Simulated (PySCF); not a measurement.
## How methods differ on the ionisation energy of Th⁸⁵⁺

Th⁸⁵⁺ [He] 2s2 2p1 (2P) → Th⁸⁶⁺ [He] 2s2 (1S), as a difference of total energies. All numbers are calculated (PySCF 2.14, scalar relativity by spin-free X2C-1e, in an uncontracted even-tempered set (15 s from 71 bohr⁻², ratio 2.5; 11 p from 93 bohr⁻², ratio 2.5; 5 d from 340 bohr⁻², ratio 2.7; 4 f from 510 bohr⁻², ratio 2.7)). Correlated levels: nothing frozen; virtual orbitals above 40 to 60 times the deepest correlated orbital energy dropped. The calculations carry no spin-orbit coupling.

```tsv
method	ionisation energy (eV)
UHF	27375.9
LDA	27361.5
PBE	27378.5
PBE0	27378.1
r2SCAN	27383.3
PW91	27381.0
TPSS	27384.9
MP2 (all electrons)	27376.1
SCS-MP2 (all electrons)	27375.9
```

A first-order spin-orbit estimate (lowest level to lowest level, LS coupling) adds 2168.3 eV.

For this ion Breit and QED terms and the two-electron picture change, all absent here, outweigh the differences among the correlated methods.

First order in ζ underestimates the shift of j = l − 1/2 levels at high Z.

For comparison: 29970 ± 220 eV (theoretical estimate listed by NIST; NIST Atomic Spectra Database, ionization energies).
